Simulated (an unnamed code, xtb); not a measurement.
## C3H8AlN: which of two isomers lies lower

We compare X, `C=[CH][AlH][NH]C`, a singlet, with Y, `[NH3+][Al@@H-]1[CH]=C[CH2]1`, a singlet. Both are isolated molecules in the gas phase, relaxed with B3LYP/def2-SVP; each stands in its lowest conformer found.

Task: Estimate which is lower in electronic energy at CCSD(T)/def2-SVP + ΔMP2/def2-TZVPP, and by roughly how much.

Result: The CCSD(T)/def2-SVP + ΔMP2/def2-TZVPP calculation puts structure X lower, by 7.7 kcal/mol.

The same difference at several levels:

| level | geometry | E(Y) − E(X) (kcal/mol) | departure from the last row (kcal/mol) | job, with rough time for the two |
| --- | --- | --- | --- | --- |
| GFN2-xTB | GFN2-xTB | +22.2 | +14.5 | optimisation |
| HF/STO-3G | GFN2-xTB | +21.6 | +13.9 | single point, 0.74 s |
| r2SCAN-D4/def2-SVP | GFN2-xTB | +5.6 | −2.1 | single point, 5 s |
| B3LYP/def2-SVP | B3LYP/def2-SVP | +10.7 | +3.0 | optimisation, 63 s |
| HF/def2-SVP | B3LYP/def2-SVP | +13.1 | +5.4 | part of the CCSD(T) run |
| MP2/def2-SVP | B3LYP/def2-SVP | +5.0 | −2.6 | part of the CCSD(T) run |
| CCSD(T)/def2-SVP | B3LYP/def2-SVP | +7.2 | −0.5 | single point |
| CCSD(T)/def2-SVP + ΔMP2/def2-TZVPP | B3LYP/def2-SVP | +7.7 |  | single point, 37 s |

As drawn, Y has 1 C–Al, 1 C–C, 2 N–H in place of 1 C–N, 2 C–H. Structure X has no ring, Y a 4-membered ring.

None of the levels shown reverses the order. The largest departure from CCSD(T)/def2-SVP + ΔMP2/def2-TZVPP is that of GFN2-xTB, 14.5 kcal/mol. The last row adds to CCSD(T) the change of the MP2 difference between the two basis sets, here +0.5 kcal/mol.

With thermal terms from frequencies at re-optimised GFN2-xTB minima (ideal gas, soft modes damped towards free rotors, one conformer each, 298.15 K, 1 atm): on the last row, ΔE + ΔZPE = +7.5, ΔH = +7.2, ΔG = +8.2 kcal/mol.

The correlated steps freeze 9 core orbitals. Mirror images aren't counted in ΔG. Codes used: unnamed code, xtb 6.7.1; the last row on 2 threads of Intel(R) Xeon(R) Processor @ 2.70GHz on a shared host.
